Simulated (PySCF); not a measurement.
Job file and geometry (Å, from GFN2-xTB) of an NMR shielding run on SMILES FB(Br)[C@H]1C[C@H](Br)C1, C₄H₆BBr₂F, GIAO PBE0/pcSseg-1 NMR shielding, non-relativistic, gas phase (PySCF 2.14.0, density-fitted response routines); density fitting, a coarse starting grid and PySCF grid level 2 are the driver's defaults:

```
$ OMP_NUM_THREADS=1 python probes_run.py task.json out

{"job": {"kind": "nmr", "xc": "PBE0", "basis": "pcSseg-1"}, "charge": 0, "multiplicity": 1}
F      2.909332     0.548192     1.151742
B      2.003052    -0.026743     0.393558
Br     2.612296    -1.387379    -0.748240
C      0.485815     0.397849     0.446505
C     -0.235274     0.687933    -0.899628
C     -1.403608    -0.197470    -0.465827
Br    -2.968618     0.825181     0.113698
C     -0.563732    -0.722492     0.698568
H      0.327093     1.223960     1.144596
H     -0.464167     1.734224    -1.088292
H      0.284821     0.275563    -1.764862
H     -1.774050    -0.926357    -1.184294
H     -1.031534    -0.708299     1.680225
H     -0.182104    -1.724635     0.500086
```

**Question.** What does the program print?

**Answer.** 
```
coarse grid: 60696 points
cycle   1  E = -5427.5671081174  dE = -1.377e+00  |g| = 1.068e+00  |ddm| = 3.612e+00
cycle   2  E = -5427.5387091003  dE =  2.840e-02  |g| = 8.456e-01  |ddm| = 7.719e-01
cycle   3  E = -5427.6167921125  dE = -7.808e-02  |g| = 3.099e-01  |ddm| = 6.022e-01
cycle   4  E = -5427.6306584476  dE = -1.387e-02  |g| = 5.012e-02  |ddm| = 1.765e-01
cycle   5  E = -5427.6309232050  dE = -2.648e-04  |g| = 1.318e-02  |ddm| = 3.747e-02
cycle   6  E = -5427.6309626402  dE = -3.944e-05  |g| = 2.654e-03  |ddm| = 1.339e-02
cycle   7  E = -5427.6309640417  dE = -1.401e-06  |g| = 8.933e-04  |ddm| = 3.096e-03
final grid: 126024 points
cycle   8  E = -5427.6310213134  dE =  1.319e-07  |g| = 1.235e-03  |ddm| = 2.728e-03
cycle   9  E = -5427.6310207944  dE =  5.190e-07  |g| = 1.870e-03  |ddm| = 2.865e-03
cycle  10  E = -5427.6310217162  dE = -9.218e-07  |g| = 1.450e-04  |ddm| = 1.782e-03
cycle  11  E = -5427.6310217200  dE = -3.791e-09  |g| = 1.592e-05  |ddm| = 1.284e-04
cycle  12  E = -5427.6310217200  dE = -4.366e-11  |g| = 6.097e-06  |ddm| = 2.022e-05
converged SCF energy = -5427.6310217200

GIAO shielding tensors (ppm)
atom      isotropic    diamagn.    paramagn.     s11        s22        s33       span
  0 F      163.371     463.179    -299.808      4.412     97.111    388.591    384.180
  1 B       47.632     189.862    -142.230      3.609     68.736     70.550     66.941
  2 Br    2374.007    3124.792    -750.785   1820.987   2602.640   2698.394    877.407
  3 C      161.733     253.097     -91.365    134.856    174.403    175.939     41.083
  4 C      147.348     246.449     -99.101    121.844    145.927    174.273     52.429
  5 C      127.440     248.184    -120.744     95.614    131.926    154.781     59.168
  6 Br    2081.284    3122.366   -1041.082   1428.839   1869.816   2945.196   1516.357
  7 C      147.479     246.474     -98.995    121.890    146.392    174.154     52.264
  8 H       28.629      30.735      -2.106     23.659     30.219     32.008      8.349
  9 H       29.270      29.393      -0.123     24.520     29.085     34.205      9.685
 10 H       28.651      30.128      -1.477     23.946     29.280     32.726      8.780
 11 H       27.168      29.608      -2.439     19.970     28.459     33.076     13.106
 12 H       29.262      29.391      -0.129     24.528     29.034     34.225      9.697
 13 H       28.698      30.116      -1.418     24.074     29.434     32.586      8.512
```

Relativistic effects, spin–orbit coupling among them, are left out; they matter for Br and for the light atoms bonded to it.

Size and cost of the density-fitted run: 214 basis functions, 95 s wall time on 1 thread of an Arm Neoverse N1, shared host; peak memory 0.97 GiB.
